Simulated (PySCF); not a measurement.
**Peak assignment**

Structure with atom numbers: `[O:1]=[C:2]([Cl:3])[c:4]1[cH:5][cH:6][cH:7][c:8]([C:9](=[O:10])[Cl:11])[cH:12]1`. Hydrogens are named by the atom that carries them.

A single conformation, non-relativistic, no solvent model, averaged over atoms made equivalent by symmetry, fast rotation or ring inversion. PBE0/pcSseg-1 with gauge-including orbitals; geometry from GFN2-xTB; PySCF 2.14.0 with density-fitted response routines.

Referencing at the same level of theory: TMS for ¹³C (σref 186.93), ¹H (σref 31.72).

Q: Assign these signals to the numbered atoms. ¹³C{¹H} NMR (computed): δ 176.4, 145.7, 143.9, 137.3, 134.6.

A: 
| δ (ppm) | atoms | environment | reason |
| --- | --- | --- | --- |
| 176.4 | C2/C9 | carbonyl carbon | – |
| 145.7 | C5/C7 | aromatic CH | – |
| 143.9 | C12 | aromatic CH | – |
| 137.3 | C4/C8 | substituted aromatic carbon | – |
| 134.6 | C6 | aromatic CH | the aromatic region |

C5/C7 and C12 lie closer than the usual error of such a calculation, so a measured spectrum could show them in the other order.

Q: Assign these signals to the numbered atoms. ¹H NMR (500 MHz, computed): δ 9.50 (s, 1H), 8.87 (d, 2H), 7.97 (t, 1H).

A: 
9.50 → H(C12), hydrogen on an aromatic CH: ring current plus the deshielding of an ortho carbonyl group
8.87 → H(C5)/H(C7), hydrogen on an aromatic CH
7.97 → H(C6), hydrogen on an aromatic CH

Carbons that carry Cl, above all several Cl atoms, come out too deshielded, partly because spin–orbit coupling is missing. Shifts are as computed. Against solution values, carbons near 30 ppm lie about +3 ppm off and those near 130 ppm about +5 ppm; carbons on Cl a further +6 ppm. Of 1211 compounds with measured shifts, 218 miss one by over three times the rms of a fit or turn the order of signals round; such compounds aren't used in these exercises. Multiplicities follow the n + 1 count of equivalent neighbours, as no J values were calculated; m marks all less simple cases, F and P coupling included.

The PBE0/pcSseg-1 NMR shielding run behind this (16 atoms in its input) took 1.9 min of wall time on one thread of Intel Xeon Platinum 8259CL, with a peak memory of 1 GiB. The host was shared, so the time is rough.
